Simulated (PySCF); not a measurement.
Lowest empty level (eV) of eight silicon and germanium compounds: PBE beside ωB97X, computed with PySCF for isolated molecules in the bases named; differences from unrounded values. The eight are the first of their class met in an unordered collection, after screening for sound electronic states; none was chosen by its value. Each molecule has one DFT geometry for both levels.

```json
[
 {"molecule": "CH2ClFO2Si, SMILES O=CO[Si@@H](F)Cl", "basis": "def2-TZVP", "ωB97X": "1.51"},
 {"molecule": "FH5O3Si2, SMILES O[Si](O)(O)[SiH2]F", "basis": "def2-TZVP", "ωB97X": "1.56"},
 {"molecule": "C2H9BSi, SMILES CB(C)[SiH3]", "basis": "def2-TZVP", "ωB97X": "0.91"},
 {"molecule": "Se(Br)(SiH3) (BrH3SeSi), SMILES [SiH3][Se]Br", "basis": "def2-TZVPD", "ωB97X": "-0.78"},
 {"molecule": "C3H6F2Si, SMILES C/C=C(\\F)[SiH2]F", "basis": "def2-TZVP", "ωB97X": "1.90"},
 {"molecule": "H4S3Si, SMILES S[SiH](S)S", "basis": "def2-TZVP", "ωB97X": "1.74"},
 {"molecule": "C2H5ClFNSi, SMILES N(=C\\[Si@H](F)Cl)/C", "basis": "def2-TZVP", "ωB97X": "0.81"},
 {"molecule": "C₂H₅FSi₂, SMILES C([Si@@H](F)[SiH3])#C", "basis": "def2-TZVP", "ωB97X": "0.94"}
]
```

Q: Estimate the PBE values and say how PBE differs from ωB97X over the set. (Estimate from the structure and the level; the computed values follow.)

A: 
| molecule | PBE | difference |
|---|---|---|
| CH2ClFO2Si, SMILES O=CO[Si@@H](F)Cl | -1.98 | -3.49 |
| FH5O3Si2, SMILES O[Si](O)(O)[SiH2]F | -1.40 | -2.97 |
| C2H9BSi, SMILES CB(C)[SiH3] | -2.29 | -3.20 |
| Se(Br)(SiH3) (BrH3SeSi), SMILES [SiH3][Se]Br | -3.76 | -2.98 |
| C3H6F2Si, SMILES C/C=C(\F)[SiH2]F | -1.25 | -3.15 |
| H4S3Si, SMILES S[SiH](S)S | -1.28 | -3.01 |
| C2H5ClFNSi, SMILES N(=C\[Si@H](F)Cl)/C | -2.46 | -3.28 |
| C₂H₅FSi₂, SMILES C([Si@@H](F)[SiH3])#C | -2.06 | -3.00 |
PBE lies below ωB97X in 8 and above it in 0 of the eight; the mean signed difference is -3.13 and the largest -3.49 eV.
